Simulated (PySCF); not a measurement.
Someone meant to run HF/def2-SV(P) in PySCF on F₂Sn, charge -1, doublet, at a GFN2-xTB geometry (such geometries of metal compounds can be far from the true shape) (a state made from the parent by changing its charge; the spin is typed, not shown lowest) (core potentials on Sn).

Input for PySCF:
```python
from pyscf import gto, scf

mol = gto.Mole()
mol.atom = '''
Sn
F  1 2.262980
F  1 2.262980 2 112.995247
'''
mol.basis = 'def2-sv(p)'
mol.ecp = {'Sn': 'def2-sv(p)'}
mol.charge = 0
mol.spin = 1
mol.verbose = 4
mol.build()

mf = scf.UHF(mol)
mf.kernel()
```

The log (banner, timings and long lists left out):

```
Traceback (most recent call last):
  File "input.py", line 14, in <module>
  File "site-packages/pyscf/gto/mole.py", line 2604, in build
  File "site-packages/pyscf/gto/mole.py", line 2392, in nelec
RuntimeError: Electron number 40 and spin 1 are not consistent
Note mol.spin = 2S = Nalpha - Nbeta, not 2S+1
```

Problem. Find the mistake and give the fix.

Solution. The charge was typed as 0. The program stops before any SCF cycle: `RuntimeError: Electron number 40 and spin 1 are not consistent`. Mend: charge=-1.
```diff
 mol.ecp = {'Sn': 'def2-sv(p)'}
-mol.charge = 0
+mol.charge = -1
 mol.spin = 1
```
The mended run converges to -412.11786 Eh.
